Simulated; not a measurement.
A set of 12 reactions (ligand exchange), with CCSD(T)/CBS values in kJ/mol:

| reaction | ΔE |
| --- | --- |
| `C=[N][AlH][NH2]` + `CNC` → `C[N](C)[AlH][NH2]` + `C=N` | -18.2 |
| `C[S][Zn][OH]` + CH₃OH → `C[O][Zn][OH]` + CH₃SH | 58.1 |
| `[BH2][Al]1[CH2][NH]1` + `N=C(F)S` → `B/N=C(/F)S` + `[CH2]1[NH][AlH]1` | -131.7 |
| `O[Si](O)(O)O` + `CNC` → `CN(C)[Si](O)(O)O` + H₂O | 49.9 |
| `F[SiH]1CC1` + HBr → `Br[SiH]1CC1` + H–F | 27.4 |
| `[F][Ge]([SiH3])([SH])[Cl]` + H–F → `[F][Ge]([F])([SiH3])[Cl]` + H₂S | -12.3 |
| `[NH2][AlH][CH2][GeH3]` + H₂Se → `[NH2][AlH][SeH]` + `[CH3][GeH3]` | -113.9 |
| `[CH3][Zn][TeH]` + PH₃ → `P[TeH]` + `[CH3][ZnH]` | 102.3 |
| `FCS[SiH3]` + `[CH3][AlH][SH]` → `[CH3][AlH][S][SiH3]` + `FCS` | -9.0 |
| `BO[SiH2]F` + `O[SiH](O)O` → `O[SiH](O)O[SiH2]F` + `BO` | -26.3 |
| `O=C[SiH](O)O` + `N[SiH](Cl)Cl` → `O[SiH](O)N[SiH](Cl)Cl` + `C=O` | -93.9 |
| `FC([SiH3])[O][GaH][Br]` + HBr → `[Br][GaH][Br]` + `OC(F)[SiH3]` | -61.0 |

Computed with an electronic-structure code on PBE0-D4/def2-TZVP structures; ΔE is electronic, products minus reactants. CCSD(T)/CBS adds triple-zeta CCSD(T) − MP2 to the extrapolated MP2 energy (def2 sets, frozen cores). This one scheme is used for every species. Functionals use def2-TZVPP. Elements past krypton have def2 core potentials. For Br, Ga, Ge, Se, Te outer-core shells are correlated without core-valence functions, which leaves a few kJ/mol of doubt a bond. Scalar relativity is left out up to krypton. One conformer a species, not always the lowest. Close contacts that the SMILES don't draw, and that count in the energies: Ga···F 2.17 Å in `FC([SiH3])[O][GaH][Br]`.

**Question.** Give the mean, mean absolute and largest difference (level minus CCSD(T)/CBS, kJ/mol) for: PBE-D4, r2SCAN-D4, PBE0-D4, B2PLYP, r2SCAN, PBE0, SCS-MP2/def2-TZVPP, CCSD/def2-TZVPP, CCSD(T)/def2-TZVPP, HF/def2-QZVPP, MP2/def2-QZVPP, HF/CBS(def2), MP2/CBS(def2), CCSD/CBS(def2). (Estimate.)

**Answer.** The program gave:
```tsv
level	mean	mean absolute	largest
PBE-D4	-0.6	4.6	-15.8
r2SCAN-D4	-0.3	4.2	-8.6
PBE0-D4	-0.9	3.9	-10.6
B2PLYP	-0.3	6.2	-12.3
r2SCAN	0.0	5.0	-9.9
PBE0	0.2	5.6	-16.5
SCS-MP2/def2-TZVPP	-1.5	3.9	-8.9
CCSD/def2-TZVPP	-0.1	3.3	-9.4
CCSD(T)/def2-TZVPP	-0.3	3.1	-6.6
HF/def2-QZVPP	1.0	12.7	-29.2
MP2/def2-QZVPP	-2.0	2.7	-10.5
HF/CBS(def2)	0.9	12.7	-29.6
MP2/CBS(def2)	-1.8	3.8	-10.9
CCSD/CBS(def2)	0.2	2.1	-5.3
```

The largest T1 diagnostic in the set is 0.017, for `C[O][Zn][OH]` (customary mark 0.02).

CCSD(T)/CBS is a level of theory with its own doubt, and the functionals carry their triple-zeta basis error, so these figures describe this set and don't rank the functionals.

Wall times of runs on species here (2 to 16 atoms): PBE-D4/def2-TZVPP single point (45 runs), 0.2 to 9 s each on 2 to 4 threads, plus one NVIDIA H100 GPU for 3 of the runs; r2SCAN-D4/def2-TZVPP single point (45 runs), 0.45 to 8.5 s each on 2 to 4 threads, plus one NVIDIA H100 GPU for 3 of the runs; PBE0-D4/def2-TZVP relaxation (45 runs), 0.6 s to 2 min each on 2 to 4 threads, plus one NVIDIA H100 GPU for 3 of the runs; PBE0-D4/def2-TZVP vibrational analysis (39 runs), 0.8 s to 4.1 min each on 2 to 4 threads, plus one NVIDIA H100 GPU for 2 of the runs. They ran on various AMD EPYC, Arm Neoverse and Intel Xeon processors (where recorded). Some hosts and some GPUs were shared with other jobs. The program was a development build.
